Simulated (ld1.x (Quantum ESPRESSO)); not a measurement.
# An odd input for ld1.x (Quantum ESPRESSO) 7.5 (mendelevium (Md))

Command:

```bash
ld1.x < Md.in > Md.out
```

Input:

```
&input
   title='Md', zed=101., rel=1, dft='PBE', iswitch=3, latt=1,
   config='[Rn] 5f13 6d0 7s1.5 7p0',
   nld=4, rlderiv=2.95, eminld=-7.0, emaxld=5.0, deld=0.02
 /
 &inputp
   pseudotype=2, tm=.true., lloc=0,
   nlcc=.true., rcore=0.65,
   file_pseudopw='Md.UPF', file_wfcaegen='ae.wfc', file_wfcncgen='nc.wfc', file_beta='beta', file_chi='chi'
 /
4
6P  2  1   6.00   0.00  1.40  1.40  0.0
6D  3  2   0.00   0.00  2.70  2.70  0.0
5F  4  3  13.00   0.00  0.90  0.90  0.0
6S  1  0   2.00   0.00  1.35  1.35  0.0
 &test
   configts(1)='5f13 6s2 6p6 6d0 7s1.5 7p0'
 /
```

This is an input that runs to its end, with one change: Latter correction switched on. The unchanged file is no sound one. ld1.x takes every shell without a wave as core, so the model core holds the 7s electrons as well and exchange and correlation see them twice. This cancels in the reference configuration, but the file is broken for other ones, and its errors say nothing about a proper core correction.

Task: How does the run end?

Result: The program runs through. The occupied levels of the test differ from the all-electron ones by at most 0.00483 Ry (unchanged input: 0.00605 Ry). All-electron levels move: 5f -0.696 Ry (was -0.639), 6s -4.859 Ry (was -4.802), 6p -2.155 Ry (was -2.100), 7s -0.601 Ry (was -0.498).

```
     4 3     5F   1(13.00)       -0.69630       -0.69586       -0.00044
     1 0     6S   1( 2.00)       -4.85911       -4.85916        0.00005
     2 1     6P   1( 6.00)       -2.15453       -2.15455        0.00002
     3 2     6D   1( 0.00)       -0.32627       -0.32627       -0.00000
     2 0     7S   1( 1.50)       -0.60083       -0.60567        0.00483
     3 1     7P   1( 0.00)       -0.36466       -0.36466        0.00000

     eps = 5.3E-15  iter = 13

     Etot =  -71307.932571 Ry,  -35653.966285 Ha, -970193.847792 eV
     Etotps =  -446.447935 Ry,    -223.223968 Ha,   -6074.233603 eV

     Ekin =     277.218104 Ry,     138.609052 Ha,    3771.744458 eV
     Encl =    -738.013141 Ry,    -369.006570 Ha,  -10041.180315 eV
     Ehrt =     339.543242 Ry,     169.771621 Ha,    4619.721152 eV
     Ecxc =    -127.540056 Ry,     -63.770028 Ha,   -1735.270864 eV
     (Ecc =     -80.517860 Ry,     -40.258930 Ha,   -1095.501300 eV)
     Epseu=    -197.656085 Ry,     -98.828042 Ha,   -2689.248034 eV

     ---------------------- End of pseudopotential test ----------------------
```

Cost: of two timed runs behind this, the shorter needed 0.89 s of wall time and the longer 2.7 s, on one thread (processor not recorded).
